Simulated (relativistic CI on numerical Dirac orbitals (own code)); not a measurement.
Radial Dirac CI calculation of Tm⁶⁴⁺.

Command:

```sh
python run_levels.py task.json out
```

Input:

```
atom Tm  Z=69  charge=64  electrons=5
nucleus A=169  rms_radius_fm=5.2256
hamiltonian dirac-coulomb  breit=on  qed=on  c_scale=1
orbitals kli  potential=per-configuration
slater_scale 1
correlation none
mixing on
grid step=0.0125 r_max=6.3
scf mixing=0.4 start=green max_iterations=150 tolerance=2e-08 node_fill=0.05
configurations
  [He] 2s2 2p
  [He] 2s 2p2
  [He] 2p3
end
```

Output:

```
SCF 1: [He] 2s2 2p
 iter      energy (Ha)   residual   last orbital (Ha)
    1     -6847.443484   1.99e+00   -596.89997
    2     -6848.884296   1.19e+00   -577.99381
    3     -6849.696288   7.56e-03   -550.48524
    4     -6849.696125   4.52e-04   -550.45710
    5     -6849.696126   1.13e-05   -550.44596
    6     -6849.696127   2.25e-06   -550.44608
    7     -6849.696127   3.79e-09   -550.44608
SCF 2: [He] 2s 2p2
 iter      energy (Ha)   residual   last orbital (Ha)
    1     -6812.391814   2.06e+00   -596.89997
    2     -6814.012556   1.23e+00   -577.32257
    3     -6814.922084   1.13e-02   -548.83512
    4     -6814.921990   5.69e-04   -548.88848
    5     -6814.921990   1.37e-05   -548.87456
    6     -6814.921990   3.76e-07   -548.87464
    7     -6814.921990   5.72e-09   -548.87464
SCF 3: [He] 2p3
 iter      energy (Ha)   residual   last orbital (Ha)
    1     -6775.216123   2.13e+00   -596.89997
    2     -6777.068818   1.27e+00   -576.65429
    3     -6778.098590   1.20e-02   -547.28287
    4     -6778.098711   8.12e-04   -547.33179
    5     -6778.098713   7.57e-06   -547.31294
    6     -6778.098713   5.58e-07   -547.31311
    7     -6778.098713   6.09e-09   -547.31310
orbital energies (Ha): 1s -2448.7718  2s -599.1445  2p1/2 -590.8247  2p3/2 -550.4461
configuration averages (Ha): Dirac-Coulomb, Breit, QED
  2s2 2p                       -6849.696127    6.339050    8.412667
  2s 2p2                       -6814.921990    6.418674    7.902721
  2p3                          -6778.098713    6.588901    7.392476
levels: no., configuration, term, J, E (cm-1), weight
   1 2s2 2p                 2P*  1/2              0.0  1.00
   2 2s 2p2                 4P   1/2        1945780.4  0.51
   3 2s2 2p                 2P*  3/2        8592026.2  0.99
   4 2s 2p2                 4P   3/2        9950687.4  0.90
   5 2s 2p2                 2D   5/2       10270669.5  0.62
   6 2s 2p2                 2P   1/2       10810313.3  0.69
   7 2s 2p2                 2D   3/2       10827846.0  0.62
   8 2p3                    2P*  3/2       12855254.8  0.47
   9 2s 2p2                 4P   5/2       18690929.0  0.62
  10 2s 2p2                 2S   1/2       19504081.3  0.68
  11 2s 2p2                 2P   3/2       19515434.8  0.60
  12 2p3                    4S*  3/2       21080240.6  0.55
  13 2p3                    2D*  5/2       21267073.5  1.00
  14 2p3                    2P*  1/2       21693053.6  1.00
lowest total energy -6861.270798 Ha
end: converged
```

Against the reference input this run has: end of the grid at 6.3 bohr. The reference run ends at -6861.270798 Ha with Breit and QED terms. The change (end of the grid at 6.3 bohr) leaves the energy and the levels as they were.

Run time about 0.045 s of CPU on one thread of Neoverse-V2 (shared host).
